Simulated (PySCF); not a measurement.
Isomers of C5H7FOS, one GFN2-xTB conformer each. Single-point energies are computed at PBE0/pcSseg-1 (PySCF, gas phase, no added dispersion term), electronic only.

**Question.** Rank them by PBE0/pcSseg-1 energy, lowest first (kcal/mol).
A. `[CH3:1][CH2:2][C:3](=[O:4])[C@@H:5]1[S:6][C@H:7]1[F:8]` with C1–C2–C3–O4 -2°, C2–C3–C5–S6 -113°
B. `[O:1]=[S@@:2]1[CH:3]=[CH:4][CH2:5][CH2:6][C@H:7]1[F:8]` with O1–S2–C3–C4 -87°, C3–C4–C5–C6 13°, C4–C5–C6–C7 -52°, C5–C6–C7–F8 -47°
C. `[CH2:1]=[CH:2][CH2:3][O:4][C:5](=[S:6])[CH2:7][F:8]` with C1–C2–C3–O4 134°, C2–C3–O4–C5 179°, C3–O4–C5–S6 0°, O4–C5–C7–F8 7°
D. `[O:1]=[S@@:2]1[CH2:3][CH2:4][CH2:5][CH:6]=[C:7]1[F:8]` with O1–S2–C3–C4 -51°, S2–C3–C4–C5 -77°, C3–C4–C5–C6 49°, C4–C5–C6–C7 -10°
E. `[O:1]=[S@:2]1[CH:3]=[C:4]([CH2:5][F:6])[CH2:7][CH2:8]1` with C3–C4–C5–F6 -2°, O1–S2–C3–C4 90°, C3–C4–C7–C8 18°, C4–C7–C8–S2 -29°, O1–S2–C8–C7 -79°
F. `[O:1]=[C:2]1[CH2:3][S:4][C@H:5]([CH2:6][F:7])[CH2:8]1` with S4–C5–C6–F7 -69°, O1–C2–C3–S4 174°, C2–C3–S4–C5 23°, C3–S4–C5–C6 88°, S4–C5–C8–C2 37°
G. `[CH3:1][O:2][CH2:3][S:4][C:5]1=[C:6]([F:7])[CH2:8]1` with C1–O2–C3–S4 -70°, O2–C3–S4–C5 -64°, C3–S4–C5–C6 -7°
H. `[CH2:1]=[CH:2][O:3][C:4](=[CH2:5])[S:6][CH2:7][F:8]` with C1–C2–O3–C4 -17°, C2–O3–C4–C5 136°, O3–C4–S6–C7 -137°, C4–S6–C7–F8 -83°

**Answer.** F (0.0), A (14.2), C (31.6), E (47.5), B (47.8), D (48.5), H (49.0), G (79.6).

As drawn, the lowest has a C=O bond, which the highest lacks; the highest has a three-membered ring and a C=C bond outside aromatic rings, which the lowest lacks. Neighbours under 2.5 kcal/mol apart (O=[S@]1C=C(CF)CC1 and O=[S@@]1C=CCC[C@H]1F; O=[S@@]1C=CCC[C@H]1F and O=[S@@]1CCCC=C1F; O=[S@@]1CCCC=C1F and C=COC(=C)SCF) can change places with a better method, another conformer or zero-point energy. GFN2-xTB itself gives, in the same order: 0.0, 17.1, 28.0, 21.4, 24.6, 22.2, 40.1, 67.2. Both levels put the same isomer lowest; measured from each level's own lowest isomer, the values differ by up to 26.3 kcal/mol (O=[S@@]1CCCC=C1F: 22.2 against 48.5).

**Question.** Which frontier levels, dipoles and rotational constants go with these structures?

**Answer.** 
```json
{"SMILES": "O=C1CS[C@H](CF)C1", "HOMO (eV, PBE0/pcSseg-1)": "-6.82", "LUMO (eV)": "-0.77", "dipole (D)": "3.08", "A, B, C (MHz)": "2176, 1715, 1296"}
{"SMILES": "CCC(=O)[C@@H]1S[C@H]1F", "HOMO (eV, PBE0/pcSseg-1)": "-7.20", "LUMO (eV)": "-1.51", "dipole (D)": "2.58", "A, B, C (MHz)": "3646, 906.6, 852.9"}
{"SMILES": "C=CCOC(=S)CF", "HOMO (eV, PBE0/pcSseg-1)": "-6.89", "LUMO (eV)": "-1.53", "dipole (D)": "1.30", "A, B, C (MHz)": "2351, 1003, 721.5"}
{"SMILES": "O=[S@]1C=C(CF)CC1", "HOMO (eV, PBE0/pcSseg-1)": "-6.62", "LUMO (eV)": "-0.72", "dipole (D)": "4.62", "A, B, C (MHz)": "3555, 1083, 921.6"}
{"SMILES": "O=[S@@]1C=CCC[C@H]1F", "HOMO (eV, PBE0/pcSseg-1)": "-6.82", "LUMO (eV)": "-0.85", "dipole (D)": "3.11", "A, B, C (MHz)": "2366, 1792, 1455"}
{"SMILES": "O=[S@@]1CCCC=C1F", "HOMO (eV, PBE0/pcSseg-1)": "-7.02", "LUMO (eV)": "-0.58", "dipole (D)": "4.45", "A, B, C (MHz)": "2205, 1941, 1222"}
{"SMILES": "C=COC(=C)SCF", "HOMO (eV, PBE0/pcSseg-1)": "-6.84", "LUMO (eV)": "-0.26", "dipole (D)": "1.16", "A, B, C (MHz)": "3554, 1043, 898.2"}
{"SMILES": "COCSC1=C(F)C1", "HOMO (eV, PBE0/pcSseg-1)": "-6.22", "LUMO (eV)": "0.54", "dipole (D)": "1.91", "A, B, C (MHz)": "2453, 1154, 919.5"}
```

Time and hardware: 8 timed runs behind this (PBE0/pcSseg-1 NMR shielding; inputs of 15 atoms) needed 22 to 52 s of wall time each (median 36 s), on one thread of various Arm Neoverse and Intel Xeon processors (where recorded). Some hosts were shared, so the times are rough.
